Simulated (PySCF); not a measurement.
**Magnetisability: SMILES C=C(C=C=O)CC#N, C6H5NO**

Geometry:
```tsv
atom	x (Å)	y (Å)	z (Å)
C1	0.450	-1.727	0.677
C2	0.285	-0.522	0.140
C3	1.154	0.601	0.457
C4	1.019	1.804	-0.023
O5	0.932	2.875	-0.460
C6	-0.831	-0.235	-0.840
C7	-1.740	0.736	-0.281
N8	-2.454	1.498	0.183
H9	1.242	-1.935	1.374
H10	-0.203	-2.547	0.434
H11	1.955	0.433	1.159
H12	-1.389	-1.148	-1.062
H13	-0.426	0.168	-1.774
```

Computed, not measured: GIAO B97-2/pcSseg-1 magnetisability, rotational g tensor and spin-rotation constants, non-relativistic, gas phase in PySCF 2.14.0. Geometry: GFN2-xTB.

(1) How diamagnetic is it, and how anisotropic?

(2) Split it along the inertial axes a, b, c into diamagnetic and paramagnetic parts about the centre of mass, with the quadrupole moment.

(3) And the rotational g tensor?

Answers

(1) Isotropic -1007 × 10⁻³⁰ J/T², or -60.6 × 10⁻⁶ cm³/mol; principal values -1147, -954, -919 × 10⁻³⁰ J/T², anisotropy 212 × 10⁻³⁰ J/T² (root of half the summed squared differences of the principal values). The susceptibility is in cgs units.

(2) 
```tsv
axis	χ (10⁻⁶ cm³/mol)	diamagnetic (10⁻⁶ cm³/mol)	paramagnetic (10⁻⁶ cm³/mol)	summed x² of all electrons (Å²)	quadrupole Θ (D Å)
a	-59.2	-552.1	492.9	132.3	+1.07
b	-60.5	-661.9	601.4	106.4	-3.93
c	-62.2	-1012.3	950.1	23.8	+2.86
```
Anisotropies 2χaa − χbb − χcc = +4.3 and 2χbb − χaa − χcc = +0.3 × 10⁻⁶ cm³/mol. Θ is traceless in Buckingham's convention.

(3) 
```
axis  rotational constant (GHz)        g  nuclear part  electronic part
   a                     2.4721  -0.0303        0.5422          -0.5725
   b                     2.0439  -0.0209        0.5566          -0.5775
   c                     1.2430  -0.0141        0.5408          -0.5548
```
Asymmetric top; isotopes 12C, 1H, 14N, 16O; no vibrational averaging.

Run time: the PySCF run behind this (13 atoms in its input) took 19 s of wall time on one thread of Arm Neoverse V1, with a peak memory of 0.78 GiB. The host was shared, so the time is rough.
